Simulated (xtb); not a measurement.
xtb input (GFN2-xTB):

```bash
xtb mol.xyz --gfn 2 --ohess tight --chrg 0 --uhf 1
```
mol.xyz:
```
10

F      1.95474055     0.84763922    -1.12101435
C      1.12423972     0.55880000    -0.18527936
F      1.74558114     0.24270451     0.90833449
C      0.02621432    -0.37000598    -0.58989628
C     -1.11291268    -0.43914905     0.41016032
F     -1.75516008     0.70948044     0.50305112
F     -1.93038032    -1.40909583     0.07529798
H      0.50231983    -1.40208128    -0.70948409
H     -0.42619160    -0.04814040    -1.56379606
H     -0.70280491    -0.67227894     1.47795676
```

End of the output:

```
   ------------------------------------------------------------------------
    298.15    0.819153E-02    0.657349E-01    0.406405E-01    0.250944E-01
   ------------------------------------------------------------------------

         :::::::::::::::::::::::::::::::::::::::::::::::::::::
         ::                  THERMODYNAMIC                  ::
         :::::::::::::::::::::::::::::::::::::::::::::::::::::
         :: total free energy         -26.782672822518 Eh   ::
         ::.................................................::
         :: total energy              -26.807767250113 Eh   ::
         :: zero point energy           0.057543377544 Eh   ::
         :: G(RRHO) w/o ZPVE           -0.032448949949 Eh   ::
         :: G(RRHO) contrib.            0.025094427595 Eh   ::
         :::::::::::::::::::::::::::::::::::::::::::::::::::::

optimized geometry written to: xtbopt.xyz

           -------------------------------------------------
          | TOTAL ENERGY              -26.807767250113 Eh   |
          | TOTAL ENTHALPY            -26.742032340582 Eh   |
          | TOTAL FREE ENERGY         -26.782672822518 Eh   |
          | GRADIENT NORM               0.000248779867 Eh/α |
          | HOMO-LUMO GAP               9.734141770632 eV   |
           -------------------------------------------------

------------------------------------------------------------------------
------------------------------------------------------------------------
 total:
 SCF:
 ANC optimizer:
 analytical hessian:
```
